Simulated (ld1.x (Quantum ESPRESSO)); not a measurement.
## Pseudopotential generation for strontium: ultrasoft, PBEsol, fully relativistic.

strontium (Sr), ultrasoft, made with ld1.x (Quantum ESPRESSO) 7.5 (PBEsol, fully relativistic). Core [Kr], reference 4d0 5s1.75 5p0 (charge +0.25). Waves: 5s (bound): rcut 2.90, rcutus 3.40 bohr; 5s channel at 2.5 Ry: rcut 2.90, rcutus 3.40 bohr; 5p (bound, empty): rcut 3.75, rcutus 4.05 bohr; 5p channel at 0.35 Ry: rcut 3.75, rcutus 4.05 bohr; 4d (bound, empty): rcut 3.15, rcutus 3.65 bohr; 4d channel at 0.55 Ry: rcut 3.15, rcutus 3.65 bohr; 4f channel at 0.4 Ry: rcut 3.05, rcutus 3.50 bohr; 4f channel at 0.95 Ry: rcut 3.05, rcutus 3.50 bohr. Local part: all-electron potential smoothed inside 3.05 bohr (lloc = -2). Core correction: Bessel-smoothed model core inside 3.35 bohr. Augmentation charge: PSQ, radius 2.20 bohr.

Open shells are filled in proportion to 2j + 1 (rel_dist='average').

All-electron outer shells of the reference configuration (PBEsol, scalar-relativistic, ld1.x):

```
shell  level (eV)  outermost node (bohr)  outermost maximum (bohr)
   4s      -42.34                   0.59                      1.19
   4p      -24.26                   0.61                      1.33
   5s       -4.68                   1.65                      3.62
   4d       -2.56                   0.65                      2.09
   5p       -2.24                   1.95                      4.65
```

(1) Does the generator finish with these settings?

Results:

(1) No. ld1.x (Quantum ESPRESSO) 7.5 stopped with "chargeps: negative rho": the pseudo-density turned negative during the self-consistent test, most likely because a state had been found with a wrong node count and its wave set to zero before. Before that it printed "Warning: n=1, l=0 expected 0 nodes, found 1".

Time and hardware: the run behind this lasted 0.69 s of wall time on one thread (processor not recorded).
